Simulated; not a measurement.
The nuclear charge of neutral berkelium is varied continuously with 97 electrons held in [Rn] 5f9 7s2. All-electron calculation, scalar-relativistic Kohn-Sham, PBE, spin-polarised, spherical densities, finite nucleus; open shells are filled with parallel spins first (spin-orbit coupling, left out, can overturn this in heavy ions); Fermi nuclear charge, rms radius 5.82 fm (estimated from 0.836 A^(1/3) + 0.57 fm). Program: a radial shooting solver on a logarithmic mesh with Libxc functionals. By the Hellmann-Feynman theorem dE/dZ = E(electron-nucleus)/Z, the electronic potential at the nucleus (averaged over a nucleus of fixed radius). The scalar-relativistic energy here is not variational (the density holds large components alone), so the two differ by a part that grows with Z.

Z = 97: E (hartree) -32048.2444; E(electron-nucleus)/Z (hartree) -844.462; HOMO 5f; e(HOMO) (eV) -1.988; <r> HOMO (bohr) 1.295
Z = 97.2: E (hartree) -32219.9081; E(electron-nucleus)/Z (hartree) -847.533; HOMO 5f; e(HOMO) (eV) -4.228; <r> HOMO (bohr) 1.257
Z = 97.4: E (hartree) -32392.2078; E(electron-nucleus)/Z (hartree) -850.608; HOMO 7s; e(HOMO) (eV) -6.307; <r> HOMO (bohr) 3.758
Z = 97.6: E (hartree) -32565.1449; E(electron-nucleus)/Z (hartree) -853.690; HOMO 7s; e(HOMO) (eV) -7.674; <r> HOMO (bohr) 3.633
Z = 97.8: E (hartree) -32738.7209; E(electron-nucleus)/Z (hartree) -856.778; HOMO 7s; e(HOMO) (eV) -9.106; <r> HOMO (bohr) 3.522
Z = 98: E (hartree) -32912.9373; E(electron-nucleus)/Z (hartree) -859.874; HOMO 7s; e(HOMO) (eV) -10.599; <r> HOMO (bohr) 3.422

 No converged solution with all levels bound was reached at Z = 96.8.

Run times: 7 timed runs behind this (1 unconverged or failed) lasted 0.27 to 2.9 s of wall time each (median 0.28 s), on one thread (processor not recorded).
